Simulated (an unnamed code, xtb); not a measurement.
**Relative energy of two structures of CH3CuN**

We compare X, a doublet given by its coordinates, with Y, a doublet given by its coordinates. Both are isolated molecules in the gas phase, relaxed with B3LYP-D3(BJ)/def2-SVP.

X (Å):

```yaml
atoms:
  - { symbol: C, position_ang: [-1.3158, 2.2897, 0.6553] }
  - { symbol: Cu, position_ang: [-1.8961, 0.5084, 1.5586] }
  - { symbol: N, position_ang: [-1.1725, 1.5325, -0.4089] }
  - { symbol: H, position_ang: [-2.0190, 1.5864, -0.9891] }
  - { symbol: H, position_ang: [-2.1381, 3.0135, 0.8012] }
  - { symbol: H, position_ang: [-0.4409, 2.4440, 1.3070] }
```

Close contacts (Å): C1–Cu2 2.08, C1–N3 1.31, Cu2–N3 2.33, C1–H5 1.11, C1–H6 1.10, N3–H4 1.03.

Y (Å):

```xyz
6

C    -1.4621    2.0900   -0.2333
Cu   -1.0004    2.0336    1.7399
N    -2.1063    1.1600    0.3227
H    -1.4914    2.3815   -1.3022
H    -2.7631    0.5324   -0.1620
H    -0.1004    2.8144    2.6643
```

Close contacts (Å): C1–Cu2 2.03, C1–N3 1.26, Cu2–N3 2.00, C1–H4 1.11, Cu2–H6 1.51, N3–H5 1.03.

Energies in hartree; the thermal terms are from B3LYP-D3(BJ)/def2-SVP harmonic frequencies (ideal gas, rigid rotor, one conformer each, 298.15 K, 1 atm) and include the zero-point energy:

```
                               X            Y
E, CCSD(T)/def2-SVP  −1733.317365  −1733.296079
  zero-point energy      0.040173      0.033853
       H(298 K) − E      0.045563      0.039443
       G(298 K) − E      0.012019      0.006280
```

Q: Work out ΔE, ΔE₀, ΔH and ΔG for X → Y in kJ/mol (1 Eh = 2625.50 kJ/mol) and the equilibrium ratio [Y]/[X].

A: 1. ΔE = −1733.296079 − (−1733.317365) = +0.021286 Eh = +55.89 kJ/mol.
2. ΔE₀ = ΔE + ΔZPE = +0.021286 + (−0.006320) Eh = +39.29 kJ/mol.
3. ΔH = ΔE + (−0.006120) Eh = +39.82 kJ/mol.
4. ΔG = ΔE + (−0.005739) Eh = +40.82 kJ/mol, so ΔS = (ΔH − ΔG)/T = −3.4 J/(mol K).
5. kT = 0.9442 mEh, so K = [Y]/[X] = exp(−ΔG/kT) = exp(−16.47) ≈ 7.1 × 10^−8.

Structure X is favoured at this temperature. An error of 4 kJ/mol in ΔG would change K by a factor of 5. Large T1 diagnostics make the coupled-cluster value less sure. Mirror images and further conformers aren't counted.

Other levels gave ΔE = +50.6 (B3LYP-D3(BJ)/def2-SVP); +32.3 (HF/def2-SVP); +171.9 (MP2/def2-SVP) kJ/mol. Open shells are spin-unrestricted, with notable spin contamination. The correlated steps freeze 7 core orbitals; the last core shell of Cu is correlated, in a basis made for valence electrons. Programs: unnamed code.

The unnamed code was a development build.
